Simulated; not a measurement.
`CO[SiH](Cl)C#N` → `C[O]`• + `N#C[SiH]Cl`•  (homolysis of the O–Si bond)

Isolated molecules relaxed with PBE0-D4/def2-TZVP; ΔE leaves out vibrations. CCSD(T)/CBS adds triple-zeta CCSD(T) − MP2 to the extrapolated MP2 energy (def2 sets, frozen cores). DFT in def2-TZVPP. HSE06 is defined as in plane-wave codes. Open shells (•) are unrestricted, without spin–orbit coupling. One conformer a species, not always the lowest.

```json
{"level": "HSE06-D4", "ΔE (kJ/mol)": "478.0"}
{"level": "MP2/def2-TZVPP", "ΔE (kJ/mol)": "556.6"}
```

Question: What does CCSD(T)/CBS give? (Best estimate.)

Answer: The calculation gave: +522.4 kJ/mol. The listed levels differ from it by -44.4, 34.2 kJ/mol.

Largest T1 diagnostic among the species: 0.022.

In def2-TZVPP, CCSD(T) changes the Hartree–Fock value by +124.7 kJ/mol (the triples alone add +8.9 kJ/mol) and MP2 changes it by +174.4 kJ/mol; breaking electron pairs costs correlation energy, which Hartree–Fock lacks. From BLYP to BHLYP (50 % exact exchange), in def2-TZVPP and without D4, ΔE moves by +23.5 kJ/mol.

CCSD(T)/CBS has its own doubt, a few kJ/mol and more with outer-core shells, so smaller differences from it don't rank the levels.

Wall-clock times of runs on species here (5 to 10 atoms): HSE06-D4/def2-TZVPP single point (2 runs), 3.2 to 4.3 s each on 2 threads; CCSD(T)/def2-TZVPP single point (3 runs), 9.5 s to 3.8 min each on 2 to 4 threads. The processor was Arm Neoverse V1 (where recorded). Some hosts were shared with other jobs. The program was a development build.
